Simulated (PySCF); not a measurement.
Highest occupied level (eV) of eight halogen compounds: PBE beside CAM-B3LYP, computed with PySCF for isolated molecules in the bases named; differences from unrounded values. The eight are the first of their class met in an unordered collection, after screening for sound electronic states; none was chosen by its value. Each molecule has one DFT geometry for both levels.

```tsv
molecule	basis	CAM-B3LYP
2-fluorocyclopenta-1,3-diene (C5H5F), SMILES FC1=CCC=C1	def2-TZVP	-7.77
C₅H₅Cl, SMILES C(=C/C#CC)/Cl	def2-TZVP	-7.90
C5H7F, SMILES C=C1CC[C@@H]1F	def2-TZVP	-8.78
C2H3BrCl2, SMILES CC(Cl)(Cl)Br	def2-TZVP	-9.67
3-bromo-1,1-difluoropropa-1,2-diene (C3HBrF2), SMILES FC(F)=C=CBr	def2-TZVP	-9.26
Se(F)(NMe2) (C2H6FNSe), SMILES CN([Se]F)C	def2-TZVP	-7.88
(1E)-1-bromobuta-1,3-diene (C4H5Br), SMILES C=C/C=C/Br	def2-TZVP	-7.94
1-chloro-2-methylprop-1-ene (C4H7Cl), SMILES CC(C)=CCl	def2-TZVP	-8.13
```

Q: Estimate the PBE values and say how PBE differs from CAM-B3LYP over the set. (Estimate from the structure and the level; the computed values follow.)

A: 
```tsv
molecule	PBE	difference
2-fluorocyclopenta-1,3-diene (C5H5F), SMILES FC1=CCC=C1	-5.40	2.37
C₅H₅Cl, SMILES C(=C/C#CC)/Cl	-5.62	2.28
C5H7F, SMILES C=C1CC[C@@H]1F	-6.29	2.49
C2H3BrCl2, SMILES CC(Cl)(Cl)Br	-6.96	2.71
3-bromo-1,1-difluoropropa-1,2-diene (C3HBrF2), SMILES FC(F)=C=CBr	-6.64	2.62
Se(F)(NMe2) (C2H6FNSe), SMILES CN([Se]F)C	-5.17	2.72
(1E)-1-bromobuta-1,3-diene (C4H5Br), SMILES C=C/C=C/Br	-5.74	2.20
1-chloro-2-methylprop-1-ene (C4H7Cl), SMILES CC(C)=CCl	-5.70	2.42
```
PBE lies below CAM-B3LYP in 0 and above it in 8 of the eight; the mean signed difference is 2.48 and the largest 2.72 eV.
